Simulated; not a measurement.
An input meant for Si32H36, a nanocrystal cut from cubic silicon (charge 0, singlet).

```yaml
crystal:
  periodic: [false, false, false]
  atoms:
    - {symbol: Si, position_ang: [-2.847513, -2.845710, 0.119922]}
    - {symbol: Si, position_ang: [-2.839316, -0.133496, -2.599265]}
    - {symbol: Si, position_ang: [-2.846375, -0.114080, 2.846392]}
    - {symbol: Si, position_ang: [-2.836151, 2.603166, 0.132744]}
    - {symbol: Si, position_ang: [-0.107106, -0.110189, -5.344177]}
    - {symbol: Si, position_ang: [-0.136065, -2.839522, -2.599174]}
    - {symbol: Si, position_ang: [-0.133570, -0.133465, 0.133508]}
    - {symbol: Si, position_ang: [2.599727, -2.838843, 0.134131]}
    - {symbol: Si, position_ang: [2.573833, -0.133945, -2.575838]}
    - {symbol: Si, position_ang: [-0.117669, -2.844397, 2.848211]}
    - {symbol: Si, position_ang: [2.601773, -0.133066, 2.837334]}
    - {symbol: Si, position_ang: [-0.130602, 2.573381, -2.576391]}
    - {symbol: Si, position_ang: [-0.103001, 5.344561, 0.102221]}
    - {symbol: Si, position_ang: [2.576265, 2.573360, 0.128917]}
    - {symbol: Si, position_ang: [-0.131233, 2.602177, 2.836683]}
    - {symbol: Si, position_ang: [5.344589, -0.108274, 0.104191]}
    - {symbol: Si, position_ang: [-1.604235, -4.201639, -1.357375]}
    - {symbol: Si, position_ang: [-1.463529, -1.462375, -3.976981]}
    - {symbol: Si, position_ang: [-4.201926, -1.602426, -1.358790]}
    - {symbol: Si, position_ang: [-4.199934, 1.364702, 1.602061]}
    - {symbol: Si, position_ang: [-1.489519, -1.487645, 1.490323]}
    - {symbol: Si, position_ang: [-1.497160, 1.218838, -1.218781]}
    - {symbol: Si, position_ang: [-1.602516, 1.365152, 4.199774]}
    - {symbol: Si, position_ang: [-1.457744, 3.980544, 1.459249]}
    - {symbol: Si, position_ang: [1.360903, -4.199887, 1.605722]}
    - {symbol: Si, position_ang: [1.232518, 1.230367, -3.949813]}
    - {symbol: Si, position_ang: [1.217383, -1.498783, -1.218395]}
    - {symbol: Si, position_ang: [1.219645, 1.218608, 1.496248]}
    - {symbol: Si, position_ang: [3.978601, -1.461772, 1.460464]}
    - {symbol: Si, position_ang: [3.948640, 1.230501, -1.235510]}
    - {symbol: Si, position_ang: [1.360879, -1.599858, 4.201682]}
    - {symbol: Si, position_ang: [1.235305, 3.946891, -1.236140]}
    - {symbol: H, position_ang: [-3.718956, -3.716048, 0.996756]}
    - {symbol: H, position_ang: [-3.695597, 0.763747, -3.464105]}
    - {symbol: H, position_ang: [-3.718438, -0.988764, 3.718264]}
    - {symbol: H, position_ang: [-3.691375, 3.468230, -0.765301]}
    - {symbol: H, position_ang: [-0.970348, 0.758922, -6.227652]}
    - {symbol: H, position_ang: [0.763414, -0.977075, -6.222693]}
    - {symbol: H, position_ang: [0.760604, -3.696020, -3.464397]}
    - {symbol: H, position_ang: [3.463899, -3.695871, -0.763046]}
    - {symbol: H, position_ang: [3.435655, -1.028367, -3.438480]}
    - {symbol: H, position_ang: [-0.993467, -3.715199, 3.720231]}
    - {symbol: H, position_ang: [3.467158, 0.764878, 3.692334]}
    - {symbol: H, position_ang: [-1.023889, 3.436422, -3.438996]}
    - {symbol: H, position_ang: [-0.968033, 6.224323, -0.768868]}
    - {symbol: H, position_ang: [0.767651, 6.226742, 0.965229]}
    - {symbol: H, position_ang: [3.439843, 3.435829, 1.021812]}
    - {symbol: H, position_ang: [0.766936, 3.466544, 3.692480]}
    - {symbol: H, position_ang: [6.224917, -0.973966, -0.765689]}
    - {symbol: H, position_ang: [6.226172, 0.762448, 0.967748]}
    - {symbol: H, position_ang: [-2.584603, -4.825104, -2.323959]}
    - {symbol: H, position_ang: [-0.872656, -5.311691, -0.652252]}
    - {symbol: H, position_ang: [-2.349204, -2.347193, -4.825538]}
    - {symbol: H, position_ang: [-4.823612, -2.582832, -2.326492]}
    - {symbol: H, position_ang: [-5.011818, 0.711793, 0.871190]}
    - {symbol: H, position_ang: [-5.311818, 0.661793, 0.871190]}
    - {symbol: H, position_ang: [-4.820968, 2.332812, 2.582452]}
    - {symbol: H, position_ang: [-2.582744, 2.334827, 4.818631]}
    - {symbol: H, position_ang: [-0.873721, 0.662556, 5.313222]}
    - {symbol: H, position_ang: [-2.341701, 4.831104, 2.343859]}
    - {symbol: H, position_ang: [0.657729, -5.313096, 0.877127]}
    - {symbol: H, position_ang: [2.329321, -4.819180, 2.586919]}
    - {symbol: H, position_ang: [2.129647, 2.126265, -4.773936]}
    - {symbol: H, position_ang: [4.827899, -2.346775, 2.345235]}
    - {symbol: H, position_ang: [4.771752, 2.126742, -2.133227]}
    - {symbol: H, position_ang: [0.656845, -0.866927, 5.311545]}
    - {symbol: H, position_ang: [2.327701, -2.579915, 4.825284]}
    - {symbol: H, position_ang: [2.132439, 4.768877, -2.134004]}
basis:
  gaussian: {orbitals: "6-31++G**", fitting: {mean_field: def2-universal-jkfit}}
hamiltonian: {xc: {name: B3LYP5}}
output: {forces: true}
```

```sh
$ dft run in.yaml --threads 10 --pin off --events-out ev --progress --plain --max-ram 110592MiB --backend cuda --devices 0, --max-vram 75GiB
```

It prints (some lines left out):

```
Functional definition: B3LYP5
4744 factors; integrals over basis functions are off by at most 3.2e-1 eV
mean field evaluation 1: about -252606.1506 eV, gradient 4.3e1 eV
mean field evaluation 2: about -252578.6744 eV, gradient 8.3e1 eV
mean field evaluation 4: about -252613.4999 eV, gradient 1.1e1 eV
mean field evaluation 8: about -252613.9740 eV, gradient 6.7e-1 eV
mean field evaluation 16: about -252613.9293 eV, gradient 2.7e-3 eV
mean field evaluation 32: about -252613.7189 eV, gradient 4.1e0 eV
mean field -252613.92934529 eV, -9283.3906755681 hartree, gradient 5.5e-5 eV, S^2 0.000000; 3 other end points of the search recorded, 0 dependent functions left out
reference -252613.93030805 eV, -9283.3907109491 hartree; 242, 242 occupied and 710, 710 virtual orbitals, 4744 factors
Total energy: -252613.93030805 eV, -9283.3907109491 hartree
Atom 0 force    -0.325733    -0.282030    -0.665503 eV/Å
Atom 1 force    -0.408660    -0.681876    -0.192124 eV/Å
Atom 2 force    -0.245261    -0.876092     0.198463 eV/Å
Atom 3 force    -0.219058     0.186042    -0.828533 eV/Å
Atom 4 force    -0.053570    -0.296594    -0.514958 eV/Å
Atom 5 force    -0.044574    -0.324283    -0.298510 eV/Å
Atom 6 force    -0.043778     0.064379     0.105901 eV/Å
Atom 7 force     0.225585    -0.250884    -0.107493 eV/Å
Atom 8 force     0.239508    -0.069836    -0.223660 eV/Å
Atom 9 force    -0.146223    -0.188919     0.394509 eV/Å
Atom 10 force     0.266879     0.145039     0.327194 eV/Å
Atom 11 force    -0.112974     0.359093    -0.175382 eV/Å
Atom 12 force     0.100352     0.466415    -0.275892 eV/Å
Atom 13 force     0.280194     0.294510     0.135179 eV/Å
Atom 14 force     0.242704     0.169483     0.218863 eV/Å
Atom 15 force     0.457789     0.025446     0.019944 eV/Å
Atom 16 force    -0.056114    -0.503832     0.343364 eV/Å
Atom 17 force    -0.043471     0.221081    -0.346572 eV/Å
Atom 18 force    -0.886583     1.090646     1.004700 eV/Å
Atom 19 force     6.799386     4.849520     5.293997 eV/Å
Atom 20 force    -0.149386    -0.337096    -0.175026 eV/Å
Atom 21 force    -0.162257    -0.156361    -0.314035 eV/Å
Atom 22 force    -0.140667     0.572070     0.468998 eV/Å
Atom 23 force    -0.307780     0.331826     0.598955 eV/Å
Atom 24 force     0.098469    -0.502435     0.008778 eV/Å
Atom 25 force     0.165971     0.083797    -0.403433 eV/Å
Atom 26 force     0.101482    -0.201366    -0.193960 eV/Å
Atom 27 force     0.136875     0.053001     0.073644 eV/Å
Atom 28 force     0.320671    -0.232432     0.151796 eV/Å
Atom 29 force     0.323920     0.130684    -0.231944 eV/Å
Atom 30 force     0.134524    -0.180777     0.453281 eV/Å
Atom 31 force     0.190391     0.255016    -0.252216 eV/Å
Atom 32 force     0.235165     0.162679    -0.051591 eV/Å
Atom 33 force     0.237253    -0.065276     0.149513 eV/Å
Atom 34 force     0.067051     0.297366    -0.190200 eV/Å
Atom 35 force     0.051479    -0.198756     0.306282 eV/Å
Atom 36 force     0.232402    -0.147528     0.149533 eV/Å
Atom 37 force    -0.073876     0.306803     0.080614 eV/Å
Atom 38 force    -0.102158     0.184756     0.189158 eV/Å
Atom 39 force    -0.167650     0.171118     0.183184 eV/Å
Atom 40 force    -0.161748     0.183442     0.177726 eV/Å
Atom 41 force     0.166734     0.179144    -0.158893 eV/Å
Atom 42 force    -0.168745    -0.168394    -0.152271 eV/Å
Atom 43 force     0.174790    -0.148566     0.180360 eV/Å
Atom 44 force     0.169538    -0.163911     0.250237 eV/Å
Atom 45 force    -0.292203    -0.195844    -0.112551 eV/Å
Atom 46 force    -0.166362    -0.149286    -0.170017 eV/Å
Atom 47 force    -0.247822    -0.151413    -0.137974 eV/Å
Atom 48 force    -0.164400     0.205100     0.204143 eV/Å
Atom 49 force    -0.150080    -0.205079    -0.198173 eV/Å
Atom 50 force     0.235878     0.128445     0.252447 eV/Å
Atom 51 force    -0.022534     0.024326    -0.332927 eV/Å
Atom 52 force     0.189316     0.199054     0.166320 eV/Å
Atom 53 force     0.304400     0.032089     0.030452 eV/Å
Atom 54 force   106.371411    14.723052    -4.256041 eV/Å
Atom 55 force  -112.023747   -18.931541    -0.356127 eV/Å
Atom 56 force    -0.750065    -0.471235    -0.490989 eV/Å
Atom 57 force     0.207003    -0.208872    -0.064935 eV/Å
Atom 58 force    -0.317464     0.060372    -0.309128 eV/Å
Atom 59 force     0.160035    -0.137700    -0.164940 eV/Å
Atom 60 force     0.184251     0.257894     0.220526 eV/Å
Atom 61 force    -0.235811     0.121614    -0.192008 eV/Å
Atom 62 force    -0.172519    -0.123468     0.203220 eV/Å
Atom 63 force    -0.150119     0.199734    -0.156467 eV/Å
Atom 64 force    -0.148400    -0.153509     0.200506 eV/Å
Atom 65 force     0.188036    -0.180952    -0.194102 eV/Å
Atom 66 force    -0.213967     0.252173    -0.076082 eV/Å
Atom 67 force    -0.183683    -0.101063     0.222867 eV/Å
Dipole moment:    -0.309061     1.126912     1.152337 e Å
```

Problem. What is wrong with this run?

Solution. One atom was put on top of another. The run converged. The result belongs to that input, not to the species as meant.

Run time: the run behind this (68 atoms in its input) took 16 s on one NVIDIA H100 GPU, with 10 threads of AMD EPYC 7R13. The host was shared, and the program was a development build.
